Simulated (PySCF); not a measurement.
Static polarisabilities and like-pair C6 coefficients by linear response at CAM-B3LYP/def2-SVPD (PySCF, frozen core in the response, non-relativistic, gas phase), PBE0-D3(BJ)/def2-SVP geometries, one conformer each; atomic units unless stated.

| label | species | α | C6 |
| --- | --- | --- | --- |
| P | `C[C@@H]1S[C@H]1F` | 56.7 | 1335 |
| Q | `CC(C)(C)[SiH2]CN` | 98.4 | 3969 |
| R | `C#C[CH2+]` | 30.4 | 342 |

Question: Estimate the unlike-pair coefficients by the rule C6(AB) = 2·C6(AA)·C6(BB) / [C6(AA)·αB/αA + C6(BB)·αA/αB], and compare with the geometric mean.

Answer: 
| pair | combination rule | geometric mean | ratio |
| --- | --- | --- | --- |
| PQ | 2302 | 2302 | 1.000 |
| PR | 674.6 | 675.7 | 0.998 |
| QR | 1164 | 1165 | 0.999 |

The rule is exact for one-pole polarisabilities and never exceeds the geometric mean; the two meet where both partners have the same effective excitation energy. These unlike-pair values are estimates, not computed integrals.

Timing: 3 timed runs behind this (TDDFT CAM-B3LYP/def2-SVPD; inputs of 6 to 22 atoms) took 8.5 s to 8.3 min of wall time each, on one thread of Arm Neoverse N1 or Arm Neoverse V2 (where recorded). Some hosts were shared with other jobs.
